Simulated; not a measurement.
System: CH12N2Si3, charge 0, multiplicity 1. SMILES: C[SiH](N[SiH3])N[SiH3]
Geometry from a B3LYP-D3(BJ)/def2-TZVP optimisation:
```
Si
N 1 1.7294
H 2 1.0110 1 115.59
N 1 1.7294 2 107.74 3 -56.72
H 4 1.0095 1 117.34 2 142.73
Si 4 1.7297 5 116.82 1 178.18
Si 2 1.7306 3 114.58 1 179.30
H 7 1.4812 2 107.59 3 1.27
H 6 1.4812 4 109.89 5 142.01
H 7 1.4825 8 109.16 2 -121.48
H 6 1.4826 9 109.73 4 119.32
H 7 1.4837 8 109.02 10 -116.67
H 6 1.4853 9 107.43 11 117.11
H 1 1.4853 2 112.73 3 60.04
C 1 1.8660 14 109.66 4 123.16
H 15 1.0919 1 109.91 14 -57.60
H 15 1.0922 16 107.66 1 121.31
H 15 1.0926 16 107.78 17 116.56
```
Charge 0, spin multiplicity 1.

Quantity: atomisation energy (electronic, to ground-state atoms); the coupled-cluster value holds the core correlation from cc-pwCVTZ, in kJ/mol. Valence correlation only, unless marked. Open shells are spin-unrestricted. Spin-orbit coupling is left out. No relativistic terms. CBS marks a two-point X^-3 extrapolation of the correlation energy; Hartree-Fock from the larger set. The bracket is a focal-point correction in the basis named.

Level to compare with: RI-MP2/CBS(aug-cc-pV(T+d)Z,aug-cc-pV(Q+d)Z)+[CCSD(T)-MP2]/aug-cc-pV(T+d)Z plus the core term, 6176.7 kJ/mol. It is a level with limits of its own, and the differences hold the functionals' basis error too.

Q: Rank these functionals by how close they come to RI-MP2/CBS(aug-cc-pV(T+d)Z,aug-cc-pV(Q+d)Z)+[CCSD(T)-MP2]/aug-cc-pV(T+d)Z, closest first: BHLYP/def2-TZVPD; wB97X-V/def2-TZVPD; SVWN5/def2-TZVPD.

A: wB97X-V/def2-TZVPD (range-separated hybrid with VV10, 6189.7 kJ/mol, difference 13.0), BHLYP/def2-TZVPD (global hybrid, 5997.0 kJ/mol, difference -179.7), SVWN5/def2-TZVPD (LDA, 6840.6 kJ/mol, difference 663.9)
